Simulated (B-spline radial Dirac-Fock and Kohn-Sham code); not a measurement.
Method: Dirac-Fock energy differences between relaxed states, corrected for Breit and QED terms. Computed with an atomic code on a B-spline grid. Two-hole levels are in intermediate coupling, intensities from independent-particle Coulomb rates.

Question: These computed lines form the K-LL Auger spectrum of a free neutral atom. Which element, and how are the lines assigned?

| kinetic energy (eV) | relative intensity |
| --- | --- |
| 66734.3 | 46 |
| 67506.2 | 65 |
| 67558.5 | 11 |
| 68187.0 | 7 |
| 70699.4 | 34 |
| 70803.7 | 10 |
| 71462.4 | 100 |
| 74655.3 | 3 |
| 74718.6 | 30 |

Answer: Ac ([Rn] 6d1 7s2). From low to high energy: K-L1L1 ¹S0, K-L1L2 ³P1, K-L1L2 ³P0, K-L2L2 ³P0, K-L1L3 ¹P1, K-L1L3 ³P2, K-L2L3 ¹D2, K-L3L3 ¹S0, K-L3L3 ³P2. The labels give the leading jj configuration and the leading LS term by weight; in heavy atoms the literature often keeps the label of the LS limit instead.
